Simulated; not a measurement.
Reactions of C3H7B, SMILES `BC(=C)C`.

Program: an electronic-structure code. Geometries: PBE0-D4/def2-TZVP. ΔE: electronic, gas phase. CBS: MP2 limit from def2 TZ/QZ plus the TZ coupled-cluster correction, frozen cores. This one scheme is used for every species. DFT in def2-TZVPP. B3LYP here is the variant with VWN-RPA as its local correlation; programs differ in this. Elements past krypton have def2 core potentials. For Ga, I, Sn outer-core shells are correlated without core-valence functions, which leaves a few kJ/mol of doubt a bond. Scalar relativity is left out up to krypton. One conformer a species, not always the lowest.

```json
{"reaction": "`BC(=C)C` + `CN[SiH2]Cl` → `BN(C)[SiH2]Cl` + propene", "CCSD/CBS(def2) (eV)": "-1.22", "B3LYP-D4 (eV)": "-1.22", "CCSD(T)/CBS(def2) (eV)": "-1.23"}
{"reaction": "`BC(=C)C` + `CO[SiH2]N` → `BN[SiH2]OC` + propene", "CCSD/CBS(def2) (eV)": "-1.17", "B3LYP-D4 (eV)": "-1.18", "CCSD(T)/CBS(def2) (eV)": "-1.16"}
{"reaction": "`BC(=C)C` + `[OH][Ga]([Cl])[O][SiH3]` → `B[O][Ga]([Cl])[O][SiH3]` + propene", "CCSD/CBS(def2) (eV)": "-1.17", "B3LYP-D4 (eV)": "-1.19", "CCSD(T)/CBS(def2) (eV)": "-1.15"}
{"reaction": "`BC(=C)C` + `C=CCN[SiH3]` → `BN([SiH3])CC=C` + propene", "CCSD/CBS(def2) (eV)": "-1.29", "B3LYP-D4 (eV)": "-1.30", "CCSD(T)/CBS(def2) (eV)": "-1.31"}
{"reaction": "`BC(=C)C` + H₂O → `BC(=C)O` + CH₄", "CCSD/CBS(def2) (eV)": "0.22", "B3LYP-D4 (eV)": "0.05", "CCSD(T)/CBS(def2) (eV)": "0.20"}
{"reaction": "`BC(=C)C` + `O[SiH](F)O[SiH2]Cl` → `CO[SiH](F)O[SiH2]Cl` + `BC=C`", "CCSD/CBS(def2) (eV)": "0.69", "B3LYP-D4 (eV)": "0.62", "CCSD(T)/CBS(def2) (eV)": "0.71"}
{"reaction": "`BC(=C)C` + HI → `C=C(C)I` + BH₃", "CCSD/CBS(def2) (eV)": "0.65", "B3LYP-D4 (eV)": "0.68", "CCSD(T)/CBS(def2) (eV)": "0.62"}
{"reaction": "`BC(=C)C` + `FC([SiH3])S` → `BSC(F)[SiH3]` + propene", "CCSD/CBS(def2) (eV)": "-0.76", "B3LYP-D4 (eV)": "-0.77", "CCSD(T)/CBS(def2) (eV)": "-0.77"}
{"reaction": "`BC(=C)C` + `C[S][Sn][OH]` → `C[O][Sn][S]C` + `BC=C`", "CCSD/CBS(def2) (eV)": "0.76", "B3LYP-D4 (eV)": "0.69", "CCSD(T)/CBS(def2) (eV)": "0.76"}
{"reaction": "`BC(=C)C` + `N[SiH2][SiH3]` → `BN[SiH2][SiH3]` + propene", "CCSD/CBS(def2) (eV)": "-1.24", "B3LYP-D4 (eV)": "-1.26", "CCSD(T)/CBS(def2) (eV)": "-1.24"}
```

Largest T1 diagnostic: 0.016, for `C[O][Sn][S]C`.

Wall-clock times of runs on species here (2 to 16 atoms): PBE0-D4/def2-TZVPP single point (25 runs), 0.2 to 15 s each on 2 to 4 threads, plus one NVIDIA H100 GPU for 2 of the runs; B3LYP-D4/def2-TZVPP single point (25 runs), 0.25 to 17 s each on 2 to 4 threads, plus one NVIDIA H100 GPU for 2 of the runs; CCSD(T)/def2-TZVPP single point (25 runs), 0.3 s to 6.2 min each on 2 to 4 threads, plus one NVIDIA H100 GPU for 6 of the runs; PBE0-D4/def2-TZVP vibrational analysis (18 runs), 0.8 s to 6.5 min each on 2 to 4 threads, plus one NVIDIA H100 GPU for one of the runs. They ran on various AMD EPYC, Arm Neoverse and Intel Xeon processors (where recorded). Some hosts and some GPUs were shared with other jobs. The program was a development build.
